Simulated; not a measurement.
Species: Os V. Configuration: [Xe] 4f14 5d4.

Calculated with a radial shooting solver on a logarithmic mesh with Libxc functionals: scalar-relativistic Kohn-Sham, revPBE, spin-polarised, spherical densities, finite nucleus; open shells are filled with parallel spins first (spin-orbit coupling, left out, can overturn this in heavy ions); Fermi nuclear charge, rms radius 5.4126 fm.

Energy parts (hartree):
| part | energy |
|---|---|
| total | -17247.6735 |
| kinetic | 19109.4183 |
| electron-nucleus | -42618.0987 |
| Hartree | 6598.2499 |
| exchange-correlation | -337.2429 |

Orbitals (lengths in bohr, moments of r in powers of bohr; <r^-3> diverges for s and p1/2; r(max) is where P^2 peaks):
| orbital | occ. | eigenvalue (hartree) | <r> | <1/r> | r(max) | <r^-3> |
|---|---|---|---|---|---|---|
| 1s up | 1 | -2715.552 | 0.01774 | 90.43 | 0.01103 | - |
| 1s down | 1 | -2715.552 | 0.01774 | 90.43 | 0.01103 | - |
| 2s up | 1 | -474.3784 | 0.07491 | 21.17 | 0.06340 | - |
| 2s down | 1 | -474.3681 | 0.07490 | 21.17 | 0.06340 | - |
| 2p up | 3 | -413.3758 | 0.06728 | 19.05 | 0.05219 | 21890 |
| 2p down | 3 | -413.3676 | 0.06728 | 19.05 | 0.05219 | 21900 |
| 3s up | 1 | -111.6919 | 0.1939 | 7.846 | 0.1788 | - |
| 3s down | 1 | -111.6887 | 0.1939 | 7.846 | 0.1788 | - |
| 3p up | 3 | -93.77155 | 0.1945 | 7.212 | 0.1774 | 4934 |
| 3p down | 3 | -93.76786 | 0.1945 | 7.212 | 0.1774 | 4934 |
| 3d up | 5 | -73.73106 | 0.1762 | 6.804 | 0.1444 | 625.9 |
| 3d down | 5 | -73.72399 | 0.1762 | 6.804 | 0.1445 | 625.9 |
| 4s up | 1 | -24.90497 | 0.4318 | 3.345 | 0.4048 | - |
| 4s down | 1 | -24.89566 | 0.4319 | 3.345 | 0.4048 | - |
| 4p up | 3 | -19.02495 | 0.4594 | 3.033 | 0.4251 | 1162 |
| 4p down | 3 | -19.01647 | 0.4594 | 3.032 | 0.4252 | 1162 |
| 4d up | 5 | -11.71798 | 0.4890 | 2.707 | 0.4346 | 127.3 |
| 4d down | 5 | -11.70802 | 0.4888 | 2.707 | 0.4346 | 127.3 |
| 4f up | 7 | -3.60066 | 0.5566 | 2.240 | 0.4057 | 22.92 |
| 4f down | 7 | -3.58262 | 0.5531 | 2.248 | 0.4056 | 23.06 |
| 5s up | 1 | -5.06494 | 1.003 | 1.337 | 0.9145 | - |
| 5s down | 1 | -4.98028 | 0.9956 | 1.350 | 0.9098 | - |
| 5p up | 3 | -3.56011 | 1.153 | 1.140 | 1.030 | 183.5 |
| 5p down | 3 | -3.45060 | 1.143 | 1.153 | 1.022 | 189.3 |
| 5d up | 4 | -1.81931 | 1.530 | 0.8384 | 1.299 | 12.45 |
| 5d down | 0 | -1.68951 | 1.541 | 0.8376 | 1.286 | 12.58 |

The highest occupied level is 5d up at -49.506 eV. The spin density at the nucleus is -25.86 e/bohr^3 (1s -0.14, 2s -2.32, 3s 0.17, 4s 2.75, 5s -26.31). Summed over all electrons, <r^2> = 32.55 bohr^2, which gives a Langevin (diamagnetic) susceptibility term of -25.8 x 10^-6 cm^3/mol. For comparison, the ionisation energy in NIST's Atomic Spectra Database is 55 eV (theoretical). In exact Kohn-Sham theory the highest level is minus the ionisation energy, but local and semilocal functionals leave it too shallow, through self-interaction and a potential that decays too fast; potentials with the right tail come closer. The electron density at the nucleus is 1.79e+06 e/bohr^3 (large components only).

Run on one thread of a shared host, so times are rough (Arm Neoverse N1): 0.36 s of CPU time, 0.36 s wall, 16 iterations on 2189 mesh points.
